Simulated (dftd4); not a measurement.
Here is a job for dftd4.
```
$ dftd4 mol.xyz --func blyp --charge 0 --json dftd4.json --noedisp --property

# file mol.xyz
6

C     -0.01328681    -0.00656652     0.65800535
C      0.01328681     0.00656652    -0.65800535
H     -0.02089650     0.90169144     1.23822259
H     -0.02873771    -0.92622134     1.21982272
H      0.02873771     0.92622134    -1.21982272
H      0.02089650    -0.90169144    -1.23822259
```

### Question
What does this run give for the dispersion energy, partial charges in atom order?

### Answer

```yaml
dispersion_energy: -2.82 kcal/mol
partial_charges_in_atom_order: C1 -0.22, C2 -0.22, H3 0.11, H4 0.11, H5 0.11, H6 0.11
```
